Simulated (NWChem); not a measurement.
System: C₄H₄O₂; SMILES C=C=C1OCO1

Here is an NWChem input.

```
start job
memory heap 200 mb stack 900 mb global 1100 mb
geometry units angstroms
  C      2.644845     0.170431    -0.089050
  C      1.351082     0.087846    -0.045586
  C      0.060248     0.004090    -0.002141
  O     -0.841421    -0.065383     1.052090
  C     -1.846237    -0.119511     0.062220
  O     -0.911406    -0.047827    -0.993082
  H      3.154376     1.123480    -0.097200
  H      3.271954    -0.708425    -0.119141
  H     -2.410694    -1.060089     0.072995
  H     -2.526355     0.741221     0.093210
end
basis spherical
  * library 6-31g*
end
dft
  xc b3lyp
  iterations 150
end
driver
  maxiter 120
end
task dft optimize
task dft freq
```

The level has its own optimisation; frequencies are unscaled. Brackets give each atom's bonded neighbours.

Question: Give the results of this calculation. (B3LYP/6-31G* (spherical d).) Quantities: r C–C [C(CC)–C(CHH)] (Å); r C–H [C(CHH)–H(C)] (Å); r C–C [C(CC)–C(COO)] (Å); r C–O [C(COO)–O(CC)] (Å); highest harmonic frequency (cm⁻¹); lowest (cm⁻¹); zero-point energy (kcal/mol); dipole (D).

Answer: 
```json
{
 "r C–C [C(CC)–C(CHH)] (Å)": "1.309",
 "r C–H [C(CHH)–H(C)] (Å)": "1.092",
 "r C–C [C(CC)–C(COO)] (Å)": "1.302",
 "r C–O [C(COO)–O(CC)] (Å)": "1.390",
 "highest harmonic frequency (cm⁻¹)": "3165",
 "lowest (cm⁻¹)": "153",
 "zero-point energy (kcal/mol)": "45.5",
 "dipole (D)": "0.81"
}
```
